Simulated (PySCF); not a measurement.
**The 6-electron isoelectronic series, spin-free X2C**

All values are computed (PySCF 2.14, energy differences of UHF-based or UKS calculations, no spin-orbit coupling). Each ion has its own even-tempered basis scaled to its charge (20s11p6d5f5g for the first); frozen: nothing. Ionisation energies in eV, correlation energies of the ion in mhartree.

```
   ion      configuration      UHF      LDA      PBE     PBE0   r2SCAN  MP2 (all electrons)  E_corr MP2  NIST (with spin-orbit, Breit and QED)
 Sc¹⁵⁺  [He] 2s2 2p2 (3P)   1009.7   1009.2   1009.8   1010.0   1011.2               1009.8      -190.7                       1008.6 ± 0.4 (s)
 Zn²⁴⁺  [He] 2s2 2p2 (3P)   2353.8   2352.1   2353.3   2353.7   2355.6               2353.5      -209.6                         2358 ± 1.6 (s)
 Rb³¹⁺  [He] 2s2 2p2 (3P)   3792.2   3789.5   3791.4   3791.9   3794.3               3791.9      -221.2                           3815 ± 4 (s)
 Rh³⁹⁺  [He] 2s2 2p2 (3P)   5866.9   5863.0   5865.7   5866.3   5869.3               5866.5      -231.3                           5940 ± 7 (s)
 Te⁴⁶⁺  [He] 2s2 2p2 (3P)   8069.2   8064.2   8067.6   8068.2   8071.8               8068.8      -237.0                           8240 ± 4 (t)
 Pr⁵³⁺  [He] 2s2 2p2 (3P)  10644.2  10638.0  10642.2  10643.0  10647.2              10643.9      -242.1                          10959 ± 5 (t)
 Dy⁶⁰⁺  [He] 2s2 2p2 (3P)  13605.5  13598.2  13603.2  13604.1  13608.9              13605.4      -246.6                         14144 ± 10 (t)
 Ta⁶⁷⁺  [He] 2s2 2p2 (3P)  16969.5  16961.0  16966.9  16967.8  16973.4              16969.5      -251.9                         17840 ± 40 (t)
 Hg⁷⁴⁺  [He] 2s2 2p2 (3P)  20755.6  20745.9  20752.8  20753.8  20760.0              20755.8      -258.8                         22120 ± 90 (t)
 Fr⁸¹⁺  [He] 2s2 2p2 (3P)  24987.0  24976.1  24984.0  24985.0  24992.1              24987.3      -268.6                        27060 ± 160 (t)
 Pu⁸⁸⁺  [He] 2s2 2p2 (3P)  29691.2  29679.1  29688.1  29689.2  29697.1              29691.7      -282.6                        32800 ± 300 (t)
 Md⁹⁵⁺  [He] 2s2 2p2 (3P)  34901.3  34887.9  34898.2  34899.3  34908.2              34901.9      -303.0                        39500 ± 400 (t)
Hs¹⁰²⁺  [He] 2s2 2p2 (3P)  40656.8  40642.3  40654.0  40655.0  40664.9              40657.7      -333.4                        47300 ± 500 (t)
```

Each ion has its own basis, so a series isn't perfectly smooth.

NIST values marked (s) are semi-empirical, (t) theoretical. Open shells are high-spin determinants of the terms that Hund's rules give.

Spin-orbit coupling of the open shells is absent from the calculated values and included in NIST's; it grows fast with Z.

At high Z the X2C-1e correlation energies are inflated by the missing two-electron picture change in the 1s pairs.
